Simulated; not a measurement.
Be, configuration [He] 2s2.

Calculated with a radial shooting solver on a logarithmic mesh with Libxc functionals: scalar-relativistic Kohn-Sham, PBE, spin-unpolarised, spherical densities, point nucleus.

Energy parts (eV):
total: -398.181
kinetic: 396.380
electron-nucleus: -915.673
Hartree: 195.120
exchange-correlation: -74.008

Orbitals (lengths in bohr, moments of r in powers of bohr; r(max) is where P^2 peaks; r(90%) holds 90 % of the orbital's charge):
orbital,occ.,eigenvalue (eV),<r^4>,r(90%),<1/r>,r(max)
1s,2,-106.2131,0.1582,0.760,3.662,0.2661
2s,2,-5.6097,127.2,4.14,0.5440,2.042
2p,0,-2.0183,406.5,5.48,0.4194,2.292

The highest occupied level is 2s at -5.610 eV. Summed over all electrons, <r^2> = 16.77 bohr^2, which gives a Langevin (diamagnetic) susceptibility term of -13.3 x 10^-6 cm^3/mol. The density falls to 0.001 e/bohr^3 at r = 4.12 bohr. For comparison, the ionisation energy in NIST's Atomic Spectra Database is 9.323 eV (measured). In exact Kohn-Sham theory the highest level is minus the ionisation energy, but local and semilocal functionals leave it too shallow, through self-interaction and a potential that decays too fast; potentials with the right tail come closer.

The run behind this took 0.08 s of wall time on one thread (processor not recorded).
